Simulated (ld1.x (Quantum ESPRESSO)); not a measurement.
Debugging a pseudopotential input (mendelevium, ld1.x (Quantum ESPRESSO) 7.5)

Command:

```bash
ld1.x < Md.in > Md.out
```

Input:

```
&input
   title='Md', zed=101., rel=1, dft='PZ', iswitch=3, xmin=-12.0,
   config='[Rn] 5f12 6d0 7s0 7p0',
   nld=4, rlderiv=3.65, eminld=-9.0, emaxld=5.0, deld=0.04
 /
 &inputp
   pseudotype=2, tm=.true., lloc=0,
   nlcc=.false.,
   file_pseudopw='Md.UPF', file_wfcaegen='ae.wfc', file_wfcncgen='nc.wfc', file_beta='beta', file_chi='chi'
 /
4
6P  2  1   6.00   0.00  1.85  1.85  0.0
6D  3  2   0.00   0.00  3.35  3.35  0.0
5F  4  3  12.00   0.00  1.30  1.30  0.0
6S  1  0   2.00   0.00  2.25  2.25  0.0
 &test
   configts(1)='5f12 6s2 6p6 6d0 7s0 7p0'
 /
```

This is an input that runs to its end, with one change: mesh start xmin=-12.0.

Problem. How does the run end?

Solution. The program runs through. The occupied levels of the test differ from the all-electron ones by at most 0.00001 Ry (unchanged input: 0.00001 Ry).

```
     eps = 4.7E-15  iter = 12

     Etot =  -71270.097272 Ry,  -35635.048636 Ha, -969679.072329 eV
     Etotps =  -360.756769 Ry,    -180.378384 Ha,   -4908.345885 eV

     Ekin =     259.063586 Ry,     129.531793 Ha,    3524.739644 eV
     Encl =    -723.042891 Ry,    -361.521445 Ha,   -9837.499684 eV
     Ehrt =     301.177434 Ry,     150.588717 Ha,    4097.727742 eV
     Ecxc =     -30.839775 Ry,     -15.419887 Ha,    -419.596513 eV
     Epseu=    -167.115123 Ry,     -83.557561 Ha,   -2273.717073 eV

     ---------------------- End of pseudopotential test ----------------------
```

Of two timed runs behind this, the shorter took 1 s of wall time and the longer 6 s, on one thread (processor not recorded).
